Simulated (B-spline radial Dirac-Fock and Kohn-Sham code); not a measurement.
## Core and valence levels of Pr³⁺

System: the Pr³⁺ ion in the configuration [Xe] 4f2, inside a Watson sphere of charge -3 and radius 2 Å (a model of the Madelung potential; inside it an electron's potential energy is raised by 21.6 eV); nuclear rms radius 4.8919 fm (A = 141).

The run's input, task.json:

```json
{"items": [{
  "Z": 59,
  "q": 3,
  "cfg": [[1, 0, 2], [2, 0, 2], [2, 1, 6], [3, 0, 2], [3, 1, 6], [3, 2, 10], [4, 0, 2], [4, 1, 6], [4, 2, 10], [4, 3, 2], [5, 0, 2], [5, 1, 6]],
  "A": 141,
  "rrms": 4.8919,
  "watson": [-3, 2.0],
  "do": ["binding"]
}]}
```

Launch: `python xray_run.py task.json out`

The computed values come from an atomic code on a B-spline grid: ΔSCF Dirac-Fock with Breit, self-energy and vacuum polarisation, finite nucleus, configuration average. The model has no electron correlation. Energies are counted from the vacuum level.

All terms are in eV, carry their sign (relaxation lowers the binding energy) and add up to the binding energy; ⟨r⟩ is the mean radius of the orbital in the initial state.

```csv
subshell,−ε (Koopmans),relaxation,Breit,QED,binding energy,⟨r⟩ (bohr)
K,42238.7,-71.18,-109.02,-56.01,42002.5,0.024
L1,6912.5,-38.56,-10.94,-7.36,6855.6,0.102
L2,6516.1,-42.45,-18.28,0.40,6455.8,0.086
L3,6032.4,-40.69,-11.81,-0.42,5979.5,0.092
M1,1546.4,-17.79,-1.71,-1.58,1525.3,0.271
M2,1377.1,-18.45,-3.03,0.07,1355.7,0.261
M3,1279.1,-17.71,-1.75,-0.08,1259.6,0.273
M4,987.5,-19.61,-1.08,0.15,967.0,0.245
M5,966.7,-19.31,-0.58,0.09,946.9,0.248
N1,335.3,-6.45,-0.29,-0.35,328.2,0.621
N2,269.6,-6.22,-0.55,0.03,262.9,0.639
N3,248.2,-5.85,-0.27,-0.01,242.1,0.665
N4,138.3,-5.37,-0.08,0.04,132.9,0.718
N5,134.5,-5.24,0.01,0.03,129.3,0.728
"N6,7",17.55,-3.23,0.12,0.02,14.45,0.981
O1,54.30,-0.85,-0.04,-0.06,53.35,1.489
O2,33.60,-0.75,-0.07,0.01,32.79,1.643
O3,30.27,-0.66,-0.03,0.00,29.58,1.714
```

For the deepest level, K (1s), the Breit terms make up -0.260 % of the binding energy, QED -0.133 % and orbital relaxation -0.169 %.
